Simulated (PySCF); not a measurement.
Isomers C5H7N3:

A. `C=Cc1nnc(C)[nH]1`
B. `Cc1ncnnc1C`
C. `CCc1ccnnn1`
D. SMILES C(=C)N1C=C(C)N=N1
E. SMILES C=CCn1nccn1
F. `C=Cn1ncnc1C`

Spectrum 1. ¹³C{¹H} NMR (computed): δ 148.2 (C), 134.6 (CH), 127.5 (CH), 110.2 (CH2), 13.2 (CH3).

Spectrum 2. ¹³C{¹H} NMR (computed): δ 155.7 (C), 155.2 (CH), 132.7 (CH), 109.6 (CH2), 13.7 (CH3).

Spectrum 3. ¹³C{¹H} NMR (computed): δ 144.2 (CH), 138.7 (CH), 124.9 (CH2), 61.1 (CH2).

Spectrum 4. ¹³C{¹H} NMR (computed): δ 156.5 (C), 150.6 (C), 127.3 (CH), 127.2 (CH2), 13.3 (CH3).

Spectrum 5. ¹³C{¹H} NMR (computed): δ 164.0 (C), 162.2 (CH), 162.1 (C), 24.4 (CH3), 22.8 (CH3).

Spectrum 6. ¹³C{¹H} NMR (computed): δ 169.0 (C), 153.2 (CH), 121.9 (CH), 35.2 (CH2), 19.9 (CH3).

[PySCF: PBE0/pcSseg-1 with gauge-including orbitals; J couplings at B3LYP/pcJ-1 (spin–dipole term left out of most H,H and C,H couplings); geometry from GFN2-xTB; a single conformation; no solvent; no relativistic terms; averaged over atoms made equivalent by symmetry, fast rotation or ring inversion]

Chemical shifts δ = σref − σ; ¹³C vs TMS, all at this level. Shifts are as computed. Against solution values, carbons near 30 ppm lie about +3 ppm off and those near 130 ppm about +5 ppm. Of 1211 compounds with measured shifts, 218 miss one by over three times the rms of a fit or turn the order of signals round; such compounds aren't used in these exercises.

Task: Match each spectrum to its structure.

Result: 1–D, 2–F, 3–E, 4–A, 5–B, 6–C.

- Spectrum 1 (D): 5 ¹³C signals; δC 134.6 is an alkene CH; δC 110.2 is a terminal =CH2 carbon.
- Spectrum 2 (F): 5 ¹³C signals; δC 132.7 is an alkene CH; δC 109.6 is a terminal =CH2 carbon.
- Spectrum 3 (E): 4 ¹³C signals; δC 144.2 is an alkene CH; δC 124.9 is a terminal =CH2 carbon.
- Spectrum 4 (A): 5 ¹³C signals; δC 127.3 is an alkene CH; δC 127.2 is a terminal =CH2 carbon.
- Spectrum 5 (B): 5 ¹³C signals; δC 24.4 is a methyl carbon on an aromatic ring; δC 22.8 is a methyl carbon on an aromatic ring.
- Spectrum 6 (C): 5 ¹³C signals; δC 153.2 is an aromatic CH next to a ring nitrogen; δC 35.2 is an sp3 CH2 on an aromatic ring.

Wall times with 15 atoms in the input: PBE0/pcSseg-1 NMR shielding (6 runs), 16 to 32 s each; B3LYP/pcJ-1 indirect spin-spin coupling (2 runs), 67 s to 3.6 min each. They ran on one thread of various AMD EPYC, Arm Neoverse and Intel Xeon processors (where recorded). Each time covers all that its run computed. Some hosts were shared, so the times are rough.
